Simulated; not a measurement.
The plutonium ion Pu+, configuration [Hg] 5f6 6p5 7s1 7p1 (not the ground configuration). Method: Dirac Kohn-Sham, PBE, spin-unpolarised, spherical densities, finite nucleus; open shells are shared between the two j in proportion to 2j + 1; Fermi nuclear charge, rms radius 5.8948 fm; computed with a radial shooting solver on a logarithmic mesh with Libxc functionals.

Radial electron density D(r) = 4 pi r^2 rho(r):

r (bohr),D(r) (e/bohr)
0.001965,57.79
0.002728,80.78
0.003756,106.2
0.005215,130.5
0.007239,145.7
0.01005,145.5
0.01384,134.2
0.01921,130.1
0.02667,152.0
0.03673,180.3
0.05098,172.0
0.07077,148.0
0.09825,170.4
0.1353,165.6
0.1878,113.7
0.2607,127.6
0.3619,101.4
0.4984,49.55
0.6919,39.95
0.9605,24.76
1.333,13.24
1.836,6.479
2.549,2.051
3.539,0.8313
4.873,0.4145
6.765,0.1003
9.391,0.008536
13.04,0.0001635

D(r) has 4 maxima, at r = 0.00850, 0.0408, 0.114, 0.282 bohr, and minima at 0.0176, 0.0719, 0.202 bohr, inside which lie 2.09, 10.87, 30.19 electrons.

Time and hardware: the calculation behind this took 0.27 s of wall time on one thread of Intel Xeon Platinum 8488C. The host was shared with other jobs.
